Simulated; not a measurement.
Two members of one family (Same ligands, another metal), computed with an electronic-structure code in the gas phase; def2 core potentials for Ag, no spin–orbit coupling. The two geometries come from different levels. Binding counts from free atoms in the multiplicity of their measured ground term, without zero-point energy. Names give formal oxidation states. The structures are stationary points that may keep the symmetry of their start.

First: Cu(CO)F (singlet, charge 0, B3LYP-D4/def2-TZVP geometry).

```tsv
atom	x (Å)	y (Å)	z (Å)
Cu1	-0.172	0.483	-0.530
C2	0.245	-0.688	0.756
O3	0.506	-1.427	1.567
F4	-0.579	1.632	-1.794
```

```
             level  HOMO (eV)  LUMO (eV)  gap (eV)  binding per atom (eV)
  PBE-D4/def2-TZVP      -6.99      -3.40      3.59                   4.59
  B97M-V/def2-TZVP      -7.11      -3.18      3.93                   4.34
B3LYP-D4/def2-TZVP      -8.23      -2.76      5.47                   4.24
  PBE0-D4/def2-SVP      -8.00      -2.27      5.73                   4.31
 ωB97M-V/def2-TZVP     -10.86      -0.22     10.64                   4.30
```

Metal–donor distances: 1 × C 1.79 Å, 1 × F 1.76 Å.

Second: Ag(CO)F (singlet, charge 0, PBE-D4/def2-TZVP geometry).

```xyz
4

Ag   -0.223   -0.654    0.317
C     0.357    0.994   -0.476
O     0.688    1.976   -0.951
F    -0.821   -2.316    1.111
```

Problem. Estimate the same table for the second.

Solution. 
```
             level  HOMO (eV)  LUMO (eV)  gap (eV)  binding per atom (eV)
  PBE-D4/def2-TZVP      -7.09      -3.51      3.58                   4.26
  B97M-V/def2-TZVP      -7.34      -3.29      4.05                   3.98
B3LYP-D4/def2-TZVP      -8.33      -2.87      5.46                   3.93
  PBE0-D4/def2-SVP      -8.23      -2.55      5.68                   3.95
 ωB97M-V/def2-TZVP     -10.82      -0.45     10.37                   4.00
```

Metal–donor distances: 1 × C 1.92 Å, 1 × F 1.94 Å.

Run times: 18 timed runs behind this (inputs of 4 atoms) needed 0.75 to 14 s of wall time each (median 2.8 s), on 4 threads of Arm Neoverse V1 or Intel Xeon Platinum 8259CL. For example: PBE0-D4/def2-SVP single point (2 runs), 0.75 s each; PBE0-D4/def2-TZVP single point (2 runs), 1.1 s each; PBE-D4/def2-TZVP relaxation, 4.1 s; B3LYP-D4/def2-TZVP relaxation, 6 s. The times give a sense of scale, and aren't a controlled comparison. The hosts were shared with other jobs. The program was a development build.
